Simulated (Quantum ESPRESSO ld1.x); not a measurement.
Results of a calculation; reference values are marked as such.
Problem. The aim is the fermium ion Fm2+ in [Rn] 5f12. This ld1.x (Quantum ESPRESSO 7.5) run was made with `OMP_NUM_THREADS=1 ld1.x < ld1.in > ld1.out`. Can the result be used? Name any fault.

```
 &input
    zed=100.0,
    iswitch=1,
    rel=1,
    dft='PZ',
    config='[Pd] 5f12',
    prefix='ld1',
    max_out_wfc=37,
    file_charge='ld1.rho',
 /
```

Output (excerpt):

```
     Program LD1 v.7.5 starts

 %%%%%%%%%%%%%%%%%%%%%%%%%%%%%%%%%%%%%%%%%%%%%%%%%%%%%%%%%%%%%%%%%%%%%%%%%%%%%%
     Error in routine el_config (1):
     wrong core: Pd
 %%%%%%%%%%%%%%%%%%%%%%%%%%%%%%%%%%%%%%%%%%%%%%%%%%%%%%%%%%%%%%%%%%%%%%%%%%%%%%

     stopping ...
```

Solution. No (refused). The line at issue: config='[Pd] 5f12'. The program stops in el_config with "wrong core: Pd": the cores known are He, Ne, Ar, Kr, Xe, Hg and Rn. The sound input gives -34716.148 hartree.
